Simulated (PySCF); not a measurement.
An unknown is described by computed data only.

Formula: C5H15GeP.

| Item | Value |
| --- | --- |
| NMR, other nuclei | isotropic shieldings of nuclei other than C and H, by class: 450 (1 P), 1330 (1 Ge) ppm [GIAO PBE0/pcSseg-1] |
| Polarisability | 120.7 au [CAM-B3LYP/def2-SVPD] |
| Valence photoelectron | vertical ionisation energy: 7.99 eV [ΔSCF CAM-B3LYP/def2-SVPD] |
| 13C NMR | chemical shifts (computed TMS as zero) by class: 9.5 (2 C), -4.5 (3 C) ppm [GIAO PBE0/pcSseg-1] |
| Rotational structure | rotational constants A, B, C: 1.957, 1.123, 1.009 GHz [PBE0-D3(BJ)/def2-SVP] |
| Dipole | 1.28 D [CAM-B3LYP/def2-SVPD] |
| XPS | P2p3/2 135.2, C1s 289.8 (×3), C1s 290.2 (×2), P1s 2148.8 eV [ΔSCF SCAN, pcX-2 on the ionised atom, pcseg-1 elsewhere, spin-free X2C, 2p3/2 from a spin–orbit splitting computed afterwards within the 2p shell] |
| UV, first state | lowest singlet excitation: 5.74 eV (216 nm, f = 0.014) [TDDFT CAM-B3LYP/def2-SVPD] |

Electronic properties: PySCF, gas phase, density fitting. Levels stand in brackets. Geometry: PBE0-D3(BJ)/def2-SVP; no solvent, vibrations or thermal averaging. Relativistic effects, spin–orbit coupling among them, are left out (core-ionisation runs apart) although an element past zinc is present. NMR classes are plain means over equivalent atoms (diastereotopic ones count apart unless rotation or inversion swaps them), as if these changed places fast.

**Question.** Give a SMILES that accounts for the data.

**Answer.** Numbering: `[CH3:1][P:2]([CH3:3])[Ge:4]([CH3:5])([CH3:6])[CH3:7]`. 5 carbons fall into 2 classes; from least to most shielded: sp3 carbon bound to phosphorus [C1/C3] (9.5 ppm, 2 C), sp3 carbon bound to germanium [C5/C6/C7] (-4.5 ppm, 3 C, up to 6.0 ppm apart in this geometry). The other shieldings belong to: 450 ppm, three-coordinate phosphorus [P2]; 1330 ppm, germanium bonded to 3 C and P [Ge4]. The core levels belong to: P2p3/2 135.2 eV, three-coordinate phosphorus [P2]; C1s 289.8 eV, sp3 carbon bound to germanium [C5/C6/C7]; C1s 290.2 eV, sp3 carbon bound to phosphorus [C1/C3]; P1s 2148.8 eV, three-coordinate phosphorus [P2]. One atom of each topological class was ionised and stands for its class. No core level of Ge was computed. The first electron is taken from the HOMO, whose largest Löwdin shares are 0.56 on the three-coordinate phosphorus, 0.11 on the germanium bonded to 3 C and P and 0.09 on each of 2 atoms of one kind (sp3 carbon bound to phosphorus). By its constants the optimised geometry is an asymmetric top. Structure: `C[P](C)[Ge]([CH3])([CH3])[CH3]`. The assignments are read from this structure; whether some other isomer fits the data as well wasn't checked. NMR values of atoms bound to Ge lack the spin–orbit term that these neighbours bring.

Conformer computed: `[CH3:1][P:2]([CH3:3])[Ge:4]([CH3:5])([CH3:6])[CH3:7]`: C1–P2–Ge4–C5 -68°.

Timing: 4 timed runs behind this (inputs of 22 atoms) took 56 s to 4 min of wall time each, on one thread of Arm Neoverse V1. For example: PBE0/pcSseg-1 NMR shielding, 56 s; PBE0-D3(BJ)/def2-SVP geometry optimisation, 3.4 min; TDDFT CAM-B3LYP/def2-SVPD, 4 min. Each time covers all that its run computed. The hosts were shared with other jobs, which can slow a run.
